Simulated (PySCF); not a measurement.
Isomers of [C8H8N3]- (charge -1), one GFN2-xTB conformer each. Single-point energies are computed at PBE0/pcSseg-1 (PySCF, gas phase, no added dispersion term), electronic only.

Question: Rank them by PBE0/pcSseg-1 energy, lowest first (kcal/mol).
A. `[CH3:1][CH2:2][c:3]1[cH:4][cH:5][cH:6][c:7]2[n-:8][n:9][n:10][c:11]12` (charge -1) with C1–C2–C3–C4 98°
B. `Cc1ccc2[n-]nnc2c1C`
C. `[CH3:1][CH2:2][c:3]1[cH:4][cH:5][c:6]2[n-:7][n:8][n:9][c:10]2[cH:11]1` (charge -1) with C1–C2–C3–C4 -83°
D. `[N:1]#[C:2][c:3]1[cH:4][n:5][n-:6][c:7]1[CH:8]1[CH2:9][CH2:10][CH2:11]1` (charge -1) with N6–C7–C8–C9 54°, C7–C8–C9–C10 -133°, C8–C9–C10–C11 14°, C9–C10–C11–C8 -14°, C7–C8–C11–C10 133°

Answer: B (0.0), A (0.2), C (2.2), D (18.2).

As drawn, the highest has a four-membered ring, which the lowest lacks. Neighbours under 5.0 kcal/mol apart (Cc1ccc2[n-]nnc2c1C and CCc1cccc2[n-]nnc12; CCc1cccc2[n-]nnc12 and CCc1ccc2[n-]nnc2c1) can change places with a better method, another conformer or zero-point energy. GFN2-xTB itself gives, in the same order: 0.0, 2.1, 2.9, 21.0. Both levels put the same isomer lowest; measured from each level's own lowest isomer, the values differ by up to 2.8 kcal/mol (N#Cc1cn[n-]c1C1CCC1: 21.0 against 18.2).

Timing: 4 timed runs behind this (PBE0/pcSseg-1 NMR shielding; inputs of 19 atoms) needed 48 s to 2.6 min of wall time each, on one thread of Arm Neoverse V1 (where recorded). Some hosts were shared with other jobs.
